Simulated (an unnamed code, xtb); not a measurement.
# C4H8SeSi: 5 structures ranked

5 gas-phase structures of C4H8SeSi, from a drawn sample of its isomers (lower ones may exist). Each was relaxed with GFN2-xTB; where two conformers were screened, the lower at r2SCAN-D4/def2-SVP is listed:

A. `CC1=CC[Se][SiH2]1`, a singlet
B. `CC1=CC[Si@@H]1[SeH]`, a singlet
C. `CC#C[SiH2][Se]C`, a singlet
D. `C1=C[SiH2][Se]CC1`, a singlet
E. `[SiH3][C@@H]1C=C[Se]C1`, a singlet

Task: Make a reasoned guess at their ranking by r2SCAN-D4/def2-SVP single-point energy.

Result: Calculated order at r2SCAN-D4/def2-SVP: A (0.0), D (11.9), B (54.2), E (107.3), C (110.3) kJ/mol. Less than 1 kcal/mol parts E and C, so the order within that pair means little.

Energies above the lowest of each column, in kJ/mol; the last columns are at PBE-D3(BJ)/def2-SVP geometries and were run for some of them only (a dash: not run or not comparable):

| structure | GFN2-xTB | HF/STO-3G | r2SCAN-D4/def2-SVP | PBE-D3(BJ)/def2-SVP | CCSD(T)/def2-SVP + ΔMP2/def2-TZVPP |
| --- | --- | --- | --- | --- | --- |
| A | 0.0 | 0.0 | 0.0 | 0.0 | 0.0 |
| D | 22.6 | 12.5 | 11.9 | 13.7 | 12.8 |
| B | 104.8 | 108.6 | 54.2 | 41.0 | 45.4 |
| E | 89.4 | 106.9 | 107.3 | – | – |
| C | 116.1 | 135.3 | 110.3 | – | – |

Every level run on A puts it lowest or level with the lowest. Flexible structures stand in one conformer each, not always the lowest. Frequencies (GFN2-xTB) were run for A, B, D alone. ΔMP2 is the change of the MP2 energy from the smaller to the larger basis.

Over these structures GFN2-xTB departs from r2SCAN-D4/def2-SVP by 16.6 kJ/mol on average once a common shift is removed. The r2SCAN-D4/def2-SVP energy: about 2.4 s on a shared host (unnamed code).

Hardware used for the timed runs behind this: 4 threads of Arm Neoverse V1. The machines were shared, and the unnamed code was a development build.
